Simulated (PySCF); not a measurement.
`F[C@@H]([SiH3])[C@@H]1CC[SiH2]1`, C4H11FSi2

Cartesian coordinates in Å; atom numbers follow the order of the lines, from 1:
```xyz
18

F     0.9262    1.5901    0.8124
C     1.1820    0.6536   -0.1971
Si    2.6988   -0.3854    0.3474
C    -0.0716   -0.1588   -0.4471
C    -1.2825    0.6375   -0.9838
C    -2.4021    0.0185   -0.1246
Si   -1.1127   -0.7616    1.0505
H     1.4184    1.2635   -1.0814
H     2.2893   -1.2274    1.4703
H     3.7653    0.5339    0.7361
H     3.1031   -1.1996   -0.8003
H     0.1947   -0.9668   -1.1325
H    -1.1647    1.6958   -0.7527
H    -1.4384    0.5385   -2.0587
H    -2.9825   -0.7124   -0.6850
H    -3.0998    0.7480    0.2786
H    -0.8769   -0.0500    2.3016
H    -1.1553   -2.2113    1.2546
```

Method used: TDDFT CAM-B3LYP/def2-SVPD circular dichroism and optical rotation, one conformer, gas phase in PySCF. Geometry: GFN2-xTB.

The molecule is flexible and this is one conformer; a measurement averages over conformers.

(1) Draw the ECD and absorption spectra from the lowest 12 states, each a Gaussian of half-width 0.2 eV at 1/e height.

## Answers

(1) 
```csv
E (eV),λ (nm),Δε (L mol⁻¹ cm⁻¹),ε (L mol⁻¹ cm⁻¹)
6.39,194,+0.01,4.12
6.54,189,+0.23,99.8
6.69,185,+1.80,785
6.84,181,+4.61,2020
6.99,177,+4.04,1980
7.14,174,+3.27,2660
7.29,170,+8.45,5970
7.44,167,+10.95,6260
7.59,163,+4.86,2780
7.74,160,-5.31,1370
7.89,157,-2.22,3850
8.04,154,+62.40,11600
```
Δε uses R in velocity form, ε uses f in length form. Only the states computed contribute, so the short-wavelength end is incomplete.

Timing: the PySCF run behind this (18 atoms in its input) took 69 s (wall time) on one thread of AMD EPYC 9R45, with a peak memory of 1.1 GiB. The host was shared with other jobs, which can slow a run.
